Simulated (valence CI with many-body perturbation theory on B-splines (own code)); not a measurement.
**E1 transitions of Db90+**

Method: relativistic CI+MBPT: five valence electrons over a frozen Dirac-Fock core [Ne], radial functions for each j: 9 s, 9 p, 8 d, 6 f, 3 g, 1 h, with the one-electron correlation potential Σ1, the two-electron term Σ2, the three-electron term Σ3, Breit, model QED; selected CI, second order for the rest (own B-spline code, finite nucleus).

The last digits are not significant, and no measured levels were compared; by estimate large intervals hold to a few tenths of a per cent, small ones and those within an open d or f shell to about a per cent. Among the levels kept, up to 630 cm⁻¹ of a level comes from second order outside the variational space, and about a tenth of that is noise between levels of different J, which matters for small intervals.

Lines 1 to 50 of 225 in falling wavelength, among levels below 26954 × 10³ cm⁻¹, chosen from the strongest by gf and those to the six lowest levels. Wavelengths and rates use the calculated energies. Electric multipoles are in the length gauge, E1 and E2 with the static RPA response of the core. Weak lines are less certain than strong ones. Lines between different terms over intervals too small for the method are left out, as are lines whose strength nearly cancels. The highest levels of a list are the least certain.

Levels are named by their leading jj configuration (3d3/2^4 stands for four electrons in 3d with j = 3/2), which in mixed levels can hold well under half, so a name can repeat and another be missing. Letters in brackets count levels of one name in rising energy.

| λ vac (Å) | Upper | Lower | A (s⁻¹) | S (a.u.) with core polarisation | S without |
| --- | --- | --- | --- | --- | --- |
| 58.06 | (3s 3p1/2^2 3p3/2 3d3/2) J=5/2 [a] | (3s^2 3p1/2 3p3/2 3d3/2) J=3/2 [c] | 3.52e+09 | 2.04e-03 | 2.07e-03 |
| 52.84 | (3s 3p1/2^2 3d3/2^2) J=5/2 | (3s^2 3p1/2 3d3/2^2) J=3/2 | 1.37e+10 | 5.96e-03 | 6.03e-03 |
| 48.83 | (3s 3p1/2^2 3p3/2 3d3/2) J=3/2 [b] | (3s^2 3p1/2 3p3/2 3d3/2) J=3/2 [c] | 7.65e+09 | 1.76e-03 | 1.78e-03 |
| 46.96 | (3s 3p1/2^2 3p3/2 3d3/2) J=7/2 | (3s^2 3p1/2 3p3/2 3d3/2) J=5/2 [b] | 2.23e+10 | 9.11e-03 | 9.22e-03 |
| 44.32 | (3s 3p1/2^2 3d3/2^2) J=1/2 | (3s^2 3p1/2 3d3/2^2) J=1/2 | 4.97e+10 | 4.27e-03 | 4.32e-03 |
| 43.88 | (3s 3p1/2^2 3p3/2 3d3/2) J=1/2 [b] | (3s^2 3p1/2 3p3/2 3d3/2) J=1/2 [c] | 2.01e+10 | 1.67e-03 | 1.69e-03 |
| 41.92 | (3s 3p1/2^2 3p3/2 3d5/2) J=9/2 | (3s^2 3p1/2 3p3/2 3d5/2) J=9/2 | 3.08e+10 | 1.12e-02 | 1.13e-02 |
| 41.88 | (3s 3p1/2^2 3p3/2 3d5/2) J=7/2 [a] | (3s^2 3p1/2 3p3/2 3d5/2) J=7/2 [b] | 1.94e+10 | 5.63e-03 | 5.70e-03 |
| 41.50 | (3s 3p1/2^2 3p3/2^2) J=5/2 | (3s^2 3p1/2 3p3/2^2) J=5/2 | 2.53e+10 | 5.36e-03 | 5.43e-03 |
| 41.45 | (3s 3p1/2^2 3p3/2 3d3/2) J=5/2 [b] | (3s^2 3p1/2 3p3/2 3d3/2) J=3/2 [c] | 9.50e+09 | 2.00e-03 | 2.02e-03 |
| 40.95 | (3s 3p1/2^2 3p3/2 3d5/2) J=7/2 [a] | (3s^2 3p1/2 3p3/2 3d5/2) J=5/2 [b] | 3.10e+10 | 8.40e-03 | 8.50e-03 |
| 40.87 | (3s^2 3p1/2 3p3/2 3d3/2) J=3/2 [a] | (3s^2 3p1/2 3p3/2^2) J=1/2 | 5.62e+08 | 7.58e-05 | 7.65e-05 |
| 40.54 | (3s 3p1/2^2 3d3/2^2) J=5/2 | (3s 3p1/2^2 3p3/2 3d3/2) J=5/2 [b] | 2.77e+10 | 5.46e-03 | 5.52e-03 |
| 40.04 | (3s 3p1/2^2 3p3/2 3d3/2) J=3/2 [a] | (3s^2 3p1/2 3p3/2 3d3/2) J=1/2 [b] | 1.48e+10 | 1.88e-03 | 1.90e-03 |
| 39.61 | (3s 3p1/2^2 3p3/2 3d3/2) J=1/2 [a] | (3s^2 3p1/2 3p3/2 3d3/2) J=3/2 [b] | 3.71e+10 | 2.27e-03 | 2.30e-03 |
| 39.53 | (3s 3p1/2^2 3p3/2 3d5/2) J=9/2 | (3s^2 3p1/2 3p3/2 3d5/2) J=7/2 [a] | 6.65e+10 | 2.03e-02 | 2.05e-02 |
| 39.42 | (3s 3p1/2^2 3p3/2^2) J=5/2 | (3s^2 3p1/2 3p3/2^2) J=3/2 | 4.73e+10 | 8.59e-03 | 8.69e-03 |
| 39.39 | (3s 3p1/2^2 3p3/2 3d5/2) J=7/2 [b] | (3s^2 3p1/2 3p3/2 3d5/2) J=7/2 [b] | 6.31e+09 | 1.52e-03 | 1.54e-03 |
| 39.34 | (3s 3p1/2^2 3p3/2 3d5/2) J=5/2 | (3s^2 3p1/2 3p3/2 3d5/2) J=5/2 [a] | 4.42e+10 | 7.97e-03 | 8.06e-03 |
| 39.23 | (3s^2 3p1/2 3p3/2 3d3/2) J=1/2 [a] | (3s^2 3p1/2 3p3/2^2) J=1/2 | 3.31e+10 | 1.97e-03 | 1.99e-03 |
| 39.10 | (3s 3p1/2^2 3p3/2 3d3/2) J=5/2 [a] | (3s^2 3p1/2 3p3/2 3d3/2) J=5/2 [a] | 4.34e+10 | 7.69e-03 | 7.78e-03 |
| 38.97 | (3s 3p1/2^2 3p3/2 3d3/2) J=7/2 | (3s^2 3p1/2 3p3/2 3d3/2) J=7/2 | 4.53e+10 | 1.06e-02 | 1.07e-02 |
| 38.81 | (3s 3p1/2^2 3p3/2 3d3/2) J=3/2 [a] | (3s^2 3p1/2 3p3/2 3d3/2) J=5/2 [a] | 3.55e+10 | 4.10e-03 | 4.15e-03 |
| 38.67 | (3s 3p1/2^2 3p3/2 3d5/2) J=5/2 | (3s^2 3p1/2 3p3/2 3d5/2) J=3/2 [a] | 6.27e+10 | 1.07e-02 | 1.09e-02 |
| 38.57 | (3s 3p1/2^2 3p3/2 3d5/2) J=7/2 [b] | (3s^2 3p1/2 3p3/2 3d5/2) J=5/2 [b] | 1.99e+10 | 4.51e-03 | 4.56e-03 |
| 38.45 | (3s 3p1/2^2 3p3/2 3d5/2) J=3/2 [b] | (3s^2 3p1/2 3p3/2 3d5/2) J=1/2 | 5.23e+10 | 5.87e-03 | 5.94e-03 |
| 38.39 | (3s 3p1/2^2 3p3/2 3d5/2) J=1/2 | (3s^2 3p1/2 3p3/2 3d5/2) J=3/2 [b] | 6.32e+10 | 3.53e-03 | 3.57e-03 |
| 38.34 | (3s 3p1/2^2 3p3/2 3d3/2) J=1/2 [a] | (3s^2 3p1/2 3p3/2 3d3/2) J=1/2 [a] | 6.01e+10 | 3.34e-03 | 3.38e-03 |
| 38.24 | (3s^2 3p1/2 3p3/2 3d3/2) J=1/2 [b] | (3s^2 3p1/2 3p3/2^2) J=1/2 | 7.10e+10 | 3.92e-03 | 3.96e-03 |
| 38.04 | (3s 3p1/2^2 3p3/2 3d5/2) J=3/2 [b] | (3s^2 3p1/2 3p3/2 3d5/2) J=3/2 [b] | 6.89e+10 | 7.49e-03 | 7.57e-03 |
| 37.99 | (3s^2 3p1/2 3p3/2 3d3/2) J=3/2 [b] | (3s^2 3p1/2 3p3/2^2) J=1/2 | 7.74e+09 | 8.37e-04 | 8.45e-04 |
| 37.78 | (3s 3p1/2^2 3p3/2 3d3/2) J=5/2 [a] | (3s^2 3p1/2 3p3/2 3d3/2) J=3/2 [a] | 4.04e+10 | 6.46e-03 | 6.53e-03 |
| 37.78 | (3s^2 3p1/2 3d3/2 3d5/2) J=5/2 [a] | (3s^2 3p1/2 3p3/2 3d5/2) J=7/2 [b] | 1.68e+10 | 2.69e-03 | 2.72e-03 |
| 37.73 | (3s^2 3p1/2 3p3/2 3d3/2) J=3/2 [a] | (3s^2 3p1/2 3p3/2^2) J=5/2 | 3.47e+10 | 3.68e-03 | 3.72e-03 |
| 37.56 | (3s^2 3p1/2 3d3/2 3d5/2) J=7/2 [a] | (3s^2 3p1/2 3p3/2 3d5/2) J=7/2 [b] | 2.06e+10 | 4.31e-03 | 4.36e-03 |
| 37.51 | (3s 3p1/2^2 3p3/2 3d3/2) J=3/2 [a] | (3s^2 3p1/2 3p3/2 3d3/2) J=3/2 [a] | 3.19e+10 | 3.32e-03 | 3.36e-03 |
| 37.39 | (3s 3p1/2^2 3p3/2 3d3/2) J=5/2 [b] | (3s^2 3p1/2 3p3/2 3d3/2) J=5/2 [b] | 3.93e+10 | 6.08e-03 | 6.15e-03 |
| 37.24 | (3s 3p1/2^2 3d3/2^2) J=3/2 | (3s^2 3p1/2 3d3/2^2) J=5/2 | 1.16e+11 | 1.18e-02 | 1.19e-02 |
| 37.22 | (3s 3p1/2^2 3p3/2 3d5/2) J=3/2 [a] | (3s^2 3p1/2 3p3/2 3d5/2) J=5/2 [a] | 8.06e+10 | 8.20e-03 | 8.30e-03 |
| 37.02 | (3s^2 3p1/2 3d3/2 3d5/2) J=5/2 [a] | (3s^2 3p1/2 3p3/2 3d5/2) J=5/2 [b] | 2.80e+10 | 4.21e-03 | 4.26e-03 |
| 36.99 | (3s 3p1/2^2 3p3/2 3d3/2) J=7/2 | (3s^2 3p1/2 3p3/2 3d3/2) J=5/2 [a] | 1.41e+10 | 2.81e-03 | 2.84e-03 |
| 36.98 | (3s 3p1/2^2 3p3/2 3d5/2) J=7/2 [a] | (3s^2 3p1/2 3p3/2 3d5/2) J=9/2 | 2.17e+10 | 4.33e-03 | 4.38e-03 |
| 36.81 | (3s^2 3p1/2 3d3/2 3d5/2) J=7/2 [a] | (3s^2 3p1/2 3p3/2 3d5/2) J=5/2 [b] | 1.47e+10 | 2.89e-03 | 2.93e-03 |
| 36.74 | (3s^2 3p1/2 3d3/2 3d5/2) J=1/2 | (3s^2 3p1/2 3p3/2 3d5/2) J=3/2 [b] | 3.56e+10 | 1.74e-03 | 1.76e-03 |
| 36.62 | (3s 3p1/2^2 3p3/2 3d5/2) J=3/2 [a] | (3s^2 3p1/2 3p3/2 3d5/2) J=3/2 [a] | 2.27e+10 | 2.20e-03 | 2.23e-03 |
| 36.50 | (3s^2 3p1/2 3p3/2 3d3/2) J=5/2 [a] | (3s^2 3p1/2 3p3/2^2) J=5/2 | 2.41e+10 | 3.47e-03 | 3.50e-03 |
| 36.25 | (3s^2 3p1/2 3d3/2^2) J=5/2 | (3s^2 3p1/2 3p3/2 3d3/2) J=7/2 | 8.51e+10 | 1.20e-02 | 1.21e-02 |
| 36.18 | (3s^2 3p1/2 3d3/2 3d5/2) J=5/2 [b] | (3s^2 3p1/2 3p3/2 3d5/2) J=7/2 [b] | 8.99e+10 | 1.26e-02 | 1.28e-02 |
| 36.00 | (3s^2 3p1/2 3p3/2 3d3/2) J=3/2 [a] | (3s^2 3p1/2 3p3/2^2) J=3/2 | 4.13e+10 | 3.80e-03 | 3.85e-03 |
| 35.89 | (3s 3p1/2^2 3p3/2 3d3/2) J=3/2 [b] | (3s^2 3p1/2 3p3/2 3d3/2) J=3/2 [b] | 5.17e+10 | 4.72e-03 | 4.77e-03 |

Timing: the calculation behind this took 2.6 min on one thread of Intel Xeon Platinum 8488C (Sapphire Rapids). The host was shared, so the time is rough.
